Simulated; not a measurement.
The numbers below are computed, except where a source is named.
Ionisation of the californium ion Cf+, [Rn] 5f10 7s1, to Cf2+, [Rn] 5f10, under several functionals. Dirac Kohn-Sham, spin-unpolarised, spherical densities, point nucleus; open shells are shared between the two j in proportion to 2j + 1; a radial shooting solver on a logarithmic mesh with Libxc functionals.

BLYP: E(Cf+) (hartree) -33110.3621; Exc (hartree) -541.1192; IE (eV) 12.476; -e(HOMO) (eV) 9.431; <r> HOMO (bohr) 3.575; IE error (eV) +0.476
PBE: E(Cf+) (hartree) -33108.9275; Exc (hartree) -539.6901; IE (eV) 12.343; -e(HOMO) (eV) 9.366; <r> HOMO (bohr) 3.582; IE error (eV) +0.343
BP86: E(Cf+) (hartree) -33112.0741; Exc (hartree) -542.8606; IE (eV) 12.397; -e(HOMO) (eV) 9.559; <r> HOMO (bohr) 3.556; IE error (eV) +0.397
AM05: E(Cf+) (hartree) -33093.5813; Exc (hartree) -524.2184; IE (eV) 12.224; -e(HOMO) (eV) 9.322; <r> HOMO (bohr) 3.569; IE error (eV) +0.224
RPBE: E(Cf+) (hartree) -33109.7973; Exc (hartree) -540.5719; IE (eV) 12.259; -e(HOMO) (eV) 9.211; <r> HOMO (bohr) 3.617; IE error (eV) +0.259
LDA (Slater exchange, Perdew-Wang correlation): E(Cf+) (hartree) -33092.6803; Exc (hartree) -523.3013; IE (eV) 12.607; -e(HOMO) (eV) 9.673; <r> HOMO (bohr) 3.538; IE error (eV) +0.607
PW91: E(Cf+) (hartree) -33111.4578; Exc (hartree) -542.2454; IE (eV) 12.390; -e(HOMO) (eV) 9.397; <r> HOMO (bohr) 3.577; IE error (eV) +0.390
LDA (Slater exchange, Perdew-Zunger correlation): E(Cf+) (hartree) -33092.6942; Exc (hartree) -523.3153; IE (eV) 12.613; -e(HOMO) (eV) 9.680; <r> HOMO (bohr) 3.537; IE error (eV) +0.613

NIST Atomic Spectra Database: 12.0 eV (semi-empirical). Closest: AM05. The Delta-SCF values span 0.39 eV, the total energies 19.39 hartree. The highest occupied level is 7s1/2. Spin polarisation and multiplet splitting are left out, so open shells lie too high by an amount that depends on their filling. Sharing an open shell by 2j + 1 raises it above the true ground level by a part of the spin-orbit splitting, which enters the differences from NIST.

Beside tabulated values, note that spin-unpolarised runs miss the spin-polarisation part of the exchange energy of open shells.

Run times: 16 timed runs behind this took 0.2 to 0.23 s of wall time each (median 0.21 s), on one thread (processor not recorded).
